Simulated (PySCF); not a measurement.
Al(F)3(SH2) (AlF3H2S), SMILES S.[F][Al]([F])[F] (of its parts, which are bonded in the computed structure), neutral, multiplicity 1.

Coordinates come from a B3LYP-D3(BJ)/def2-SVP optimisation.

Level of theory: IEF-PCM-ωB97X/def2-SVP in PySCF.

The values are the electrostatic part of the solvation free energy, E(continuum) − E(gas) at the gas-phase geometry, in a cavity of scaled van der Waals radii (PySCF's table); cavitation and dispersion terms are not included. A continuum can't describe solvent molecules that bind to the metal. In vacuum the orbital gap is 13.95 eV. The dipole moment in vacuum is 4.70 D.

Computed values in water (ε = 78.36), cyclohexanone (ε = 15.62), chlorobenzene (ε = 5.70):
| solvent | ε | ΔG(elec) (kcal/mol) | dipole (D) | gap (eV) |
|---|---|---|---|---|
| water | 78.36 | -13.1 | 5.35 | 14.17 |
| cyclohexanone | 15.62 | -12.1 | 5.31 | 14.20 |
| chlorobenzene | 5.70 | -10.2 | 5.21 | 14.25 |
